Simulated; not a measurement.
Relaxation path of C5H4O (intended: SMILES O=C1C=CC=C1) (flat, all ring bonds of one length, slightly longer). Calculation: PBE0-D3(BJ)/def2-TZVP, restricted as run.

SMILES: O=C1C=CC=C1
```xyz
10

O      2.7137     0.0000     0.0000
C      1.2254     0.0000     0.0000
C      0.3506     1.2041     0.0000
C     -1.0649     0.7441     0.0000
C     -1.0649    -0.7442     0.0000
C      0.3506    -1.2041     0.0000
H      0.6849     2.2331     0.0000
H     -1.9401     1.3800     0.0000
H     -1.9401    -1.3800     0.0000
H      0.6849    -2.2331     0.0000
```
Charge 0, spin multiplicity 1.

Energy above the end point at the optimiser's evaluations (trial steps that it rejected included):

(evaluation, kcal/mol): (1, 67.30); (2, 14.04); (3, 17.81); (4, 0.59); (5, 0.02); (6, 0.01); (7, 0.00); (8, 0.00); (9, 0.00)

Distances along the way (Å):

```
evaluation  O1–C2  C3–C4  C5–C6
----------  -----  -----  -----
1            1.49   1.49   1.49
2            1.32   1.39   1.39
4            1.23   1.33   1.33
5            1.20   1.33   1.33
7            1.20   1.33   1.33
9            1.20   1.33   1.33
```

Outcome: the intended bonds are there; minimum (C2v).
